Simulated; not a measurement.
Values are calculated unless marked as measured or tabulated.
Ionisation ladder of bohrium, from Bh to Bh4+. Each ion is in the ground configuration listed by NIST, and IE = E(next ion) - E(this ion). Level of theory: non-relativistic Kohn-Sham, r2SCAN, spin-polarised, spherical densities, point nucleus; open shells are filled with parallel spins first (spin-orbit coupling, left out, can overturn this in heavy ions); meta-GGA in the generalised Kohn-Sham scheme; relativity is left out, which matters for an element this heavy (a radial shooting solver on a logarithmic mesh with Libxc functionals).

Bh: configuration [Rn] 5f14 6d5 7s2; E (hartree) -36739.9648; IE, Delta-SCF (eV) 13.304; -e(HOMO) (eV) 3.925; HOMO 7s down; IE, NIST (eV) 7.7; kind semi-emp.; error (eV) +5.604
Bh+: configuration [Rn] 5f14 6d4 7s2; E (hartree) -36739.4759; IE, Delta-SCF (eV) 13.067; -e(HOMO) (eV) 10.734; HOMO 7s down; IE, NIST (eV) 17.5; kind semi-emp.; error (eV) -4.433
Bh2+: configuration [Rn] 5f14 6d4 7s1; E (hartree) -36738.9957; IE, Delta-SCF (eV) 21.546; -e(HOMO) (eV) 18.590; HOMO 7s up; IE, NIST (eV) 26.7; kind semi-emp.; error (eV) -5.154
Bh3+: configuration [Rn] 5f14 6d4; E (hartree) -36738.2039; IE, Delta-SCF (eV) 39.366; -e(HOMO) (eV) 33.701; HOMO 6d up; IE, NIST (eV) 37.3; kind semi-emp.; error (eV) +2.066
Bh4+: configuration [Rn] 5f14 6d3; E (hartree) -36736.7572; IE, Delta-SCF (eV) 51.101; -e(HOMO) (eV) 45.138; HOMO 6d up; IE, NIST (eV) 49.0; kind semi-emp.; error (eV) +2.101

Reference values: NIST Atomic Spectra Database (exp. = measured, semi-emp. = semi-empirical, theory = theoretical value adopted there). The ionisation energy per charge of the ion left behind rises most, in proportion, at Bh3+ ([Rn] 5f14 6d4), from 7.182 to 9.842 eV. Against the entries that are not theoretical the mean signed error is +7.6 % and the largest +72.8 %. Relativity is left out here, which matters for elements this heavy. Open shells are spherical and high-spin; term and fine-structure splittings are not resolved. Where the value falls from one ion to the next, the NIST configurations are not the lowest of this model.

Timing: 6 timed runs behind this took 0.29 to 7.5 s of wall time each (median 0.4 s), on one thread (processor not recorded).
